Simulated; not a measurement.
Reaction (formal exchange of groups at the Si–S bond): `F[SiH](F)[S][GeH3]` + `C=C[SiH3]` → `F[SiH](F)/C=C\[SiH3]` + `[SH][GeH3]`

Isolated molecules relaxed with PBE0-D4/def2-TZVP; ΔE leaves out vibrations. CBS: MP2 limit from def2 TZ/QZ plus the TZ coupled-cluster correction, frozen cores. Functionals use def2-TZVPP. For Ge outer-core shells are correlated without core-valence functions, which leaves a few kJ/mol of doubt a bond. Scalar relativity is left out up to krypton. Each species was taken in one conformer, which may not be the lowest.

`F[SiH](F)[S][GeH3]`:

```xyz
9

F    -0.398   -0.523    2.220
Si    0.652   -0.991    1.126
F    -0.133   -2.035    0.221
S     1.355    0.613   -0.020
Ge   -0.529    1.065   -1.159
H     1.768   -1.667    1.803
H    -1.735    0.822   -0.248
H    -0.400    2.543   -1.539
H    -0.578    0.173   -2.404
```

`C=C[SiH3]`:

```xyz
9

C    -0.924    1.044    0.664
C     0.169    0.710   -0.017
Si    0.588   -1.044   -0.467
H    -1.639    0.298    0.997
H    -1.154    2.075    0.919
H     0.847    1.506   -0.322
H     0.687   -1.203   -1.944
H    -0.474   -1.945    0.055
H     1.900   -1.442    0.114
```

`F[SiH](F)/C=C\[SiH3]`:

Z-matrix (Å, degrees):
```
Si
F 1 1.589
C 1 1.850 2 111.1
F 1 1.590 2 106.9 3 116.2
H 1 1.475 2 107.8 3 -128.1
C 3 1.338 1 126.3 2 -64.1
H 3 1.092 1 115.4 2 116.4
Si 6 1.868 3 125.8 1 0.8
H 6 1.091 3 117.7 1 -179.6
H 8 1.486 6 109.2 3 -5.1
H 8 1.486 6 109.7 3 -125.3
H 8 1.486 6 110.1 3 115.3
```

`[SH][GeH3]`:

```xyz
6

S     1.575   -0.416    0.556
Ge   -0.348    0.351   -0.256
H     1.046   -1.556    1.028
H    -1.378    0.516    0.872
H    -0.896   -0.604   -1.327
H     0.001    1.710   -0.873
```

Q: Is it downhill or uphill in electronic energy at CCSD(T)/CBS, and by how much? (Estimate.)

A: The calculation gave: Uphill: ΔE = +73.2 kJ/mol.

Q: What do these levels give: B2PLYP, PBE, r2SCAN, SCS-MP2/def2-TZVPP, SCS-MP2/def2-QZVPP, MP2/CBS(def2)? (Estimate.)

A: Computed: B2PLYP 71.8, PBE 71.7, r2SCAN 74.7, SCS-MP2/def2-TZVPP 72.5, SCS-MP2/def2-QZVPP 74.1, MP2/CBS(def2) 78.6 kJ/mol.

Largest T1 diagnostic among the species: 0.012.

Wall-clock times of runs on species here (6 to 12 atoms): PBE0-D4/def2-TZVPP single point (4 runs), 1.6 to 2.7 s each on 2 to 4 threads, plus one NVIDIA H100 GPU for one of the runs; MP2/def2-QZVPP single point (4 runs), 3.5 to 17 s each on 2 to 4 threads, plus one NVIDIA H100 GPU for one of the runs; PBE0-D4/def2-TZVP relaxation (4 runs), 8.5 to 47 s each on 2 to 4 threads, plus one NVIDIA H100 GPU for one of the runs; PBE0-D4/def2-TZVP vibrational analysis (2 runs), 33 to 65 s each on 2 threads. They ran on AMD EPYC 7R13 or Intel Xeon Platinum 8488C (where recorded). Some hosts and some GPUs were shared, so the times are rough. The program was a development build.
